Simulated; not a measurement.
Input: A basis named .json is the Basis Set Exchange file of that set.

Input:
```yaml
crystal:
  periodic: [false, false, false]
  atoms:
    - {symbol: Au, position_ang: [-0.00000000, -0.00000000, -0.02298669]}
    - {symbol: Cl, position_ang: [0.00000000, 0.00000000, 2.22759416]}
    - {symbol: O, position_ang: [-0.00000000, -0.00000000, -3.05909148]}
    - {symbol: C, position_ang: [-0.00000000, -0.00000000, -1.93007001]}
basis:
  gaussian:
    orbitals: def2-TZVPPD.json
hamiltonian:
  xc: hf
total_charge: 1
magnetization: {spin_polarized: true, initial_magnetization: 1}
```

Problem. What final total energy does it print?

Solution. -706.81745 Eh (HF/def2-TZVPPD). The basis has 187 functions.
